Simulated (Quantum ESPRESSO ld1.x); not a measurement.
The run below uses ld1.x (Quantum ESPRESSO 7.5).

```
 &input
    atom='Cf',
    iswitch=1,
    rel=2,
    dft='PBE',
    config='[Ar] 3d7 4s0 4p0',
    rel_dist='average',
    lsmall=.true.,
    prefix='ld1',
    max_out_wfc=37,
    file_charge='ld1.rho',
 /
```

Command: `OMP_NUM_THREADS=1 ld1.x < ld1.in > ld1.out`

Output (excerpt):

```
     Program LD1 v.7.5 starts

     --------------------------- All-electron run ----------------------------

     dirac relativistic calculation

     atomic number is 98.00
     dft =PBE   lsd =0 sic =0 latt =0  beta=0.20 tr2=1.0E-14
     Exchange-correlation= PBE
                           (   1   4   3   4   0   0   0)
     mesh =2149 r(mesh) =  99.38811 a.u. xmin = -8.00 dx = 0.00800
     1 Ry =  13.60569312 eV, c = 137.03599908

     n l j   nl                  e(Ry)          e(Ha)          e(eV)
     Spin orbit split results
     1 0 0.5 1S 1( 2.00)    -10364.8885     -5182.4443   -141021.4922
     2 0 0.5 2S 1( 2.00)     -2303.8206     -1151.9103    -31345.0761
     2 1 0.5 2P 1( 2.00)     -2241.3964     -1120.6982    -30495.7510
     2 1 1.5 2P 1( 4.00)     -1850.4079      -925.2039    -25176.0817
     3 0 0.5 3S 1( 2.00)      -857.2094      -428.6047    -11662.9285
     3 1 0.5 3P 1( 2.00)      -831.1643      -415.5821    -11308.5661
     3 1 1.5 3P 1( 4.00)      -732.4531      -366.2266     -9965.5324
     3 2 1.5 3D 1( 2.80)      -696.1804      -348.0902     -9472.0172
     3 2 2.5 3D 1( 4.20)      -676.2464      -338.1232     -9200.8016
     4 0 0.5 4S 1( 0.00)      -436.9139      -218.4569     -5944.5158
     4 1 0.5 4P 1( 0.00)      -425.5256      -212.7628     -5789.5702
     4 1 1.5 4P 1( 0.00)      -388.9169      -194.4585     -5291.4847
     Averaged results
     1 0     1S 1( 2.00)    -10364.8885     -5182.4443   -141021.4922
     2 0     2S 1( 2.00)     -2303.8206     -1151.9103    -31345.0761
     2 1     2P 1( 6.00)     -1980.7374      -990.3687    -26949.3048
     3 0     3S 1( 2.00)      -857.2094      -428.6047    -11662.9285
     3 1     3P 1( 6.00)      -765.3568      -382.6784    -10413.2103
     3 2     3D 1( 7.00)      -684.2200      -342.1100     -9309.2878
     4 0     4S 1( 0.00)      -436.9139      -218.4569     -5944.5158
     4 1     4P 1( 0.00)      -401.1198      -200.5599     -5457.5132

     final scf error:  1.1E-15 reached in  19 iterations

     Etot =  -54929.207699 Ry,  -27464.603849 Ha, -747349.943438 eV

     Ekin =   72634.244467 Ry,   36317.122234 Ha,  988239.240439 eV
     Encl = -133716.456178 Ry,  -66858.228089 Ha,-1819305.068254 eV
     Eh   =    6807.193682 Ry,    3403.596841 Ha,   92616.588262 eV
     Exc  =    -654.189669 Ry,    -327.094835 Ha,   -8900.703885 eV

     normalization and overlap integrals

     s(1S/1S) =  1.000000  <r> =   0.0124  <r2> =    0.0002  r(max) =   0.0072
     s(2S/2S) =  1.000000  <r> =   0.0509  <r2> =    0.0031  r(max) =   0.0438
     s(2P/2P) =  1.000000  <r> =   0.0408  <r2> =    0.0021  r(max) =   0.0313
     s(2P/2P) =  1.000000  <r> =   0.0518  <r2> =    0.0033  r(max) =   0.0404
     s(3S/3S) =  1.000000  <r> =   0.1294  <r2> =    0.0193  r(max) =   0.1218
     s(3P/3P) =  1.000000  <r> =   0.1207  <r2> =    0.0171  r(max) =   0.1125
     s(3P/3P) =  1.000000  <r> =   0.1385  <r2> =    0.0223  r(max) =   0.1299
     s(3D/3D) =  1.000000  <r> =   0.1182  <r2> =    0.0163  r(max) =   0.0998
     s(3D/3D) =  1.000000  <r> =   0.1233  <r2> =    0.0176  r(max) =   0.1038
     s(4S/4S) =  1.000000  <r> =   0.2515  <r2> =    0.0716  r(max) =   0.2523
     s(4P/4P) =  1.000000  <r> =   0.2452  <r2> =    0.0686  r(max) =   0.2464
     s(4P/4P) =  1.000000  <r> =   0.2694  <r2> =    0.0825  r(max) =   0.2712

     ------------------------ End of All-electron run ------------------------
```

Run on one thread of a shared host, so times are rough (Intel(R) Xeon(R) Processor @ 2.60GHz): 0.46 s of CPU time, 1.2 s wall, 19 iterations on 2149 mesh points.
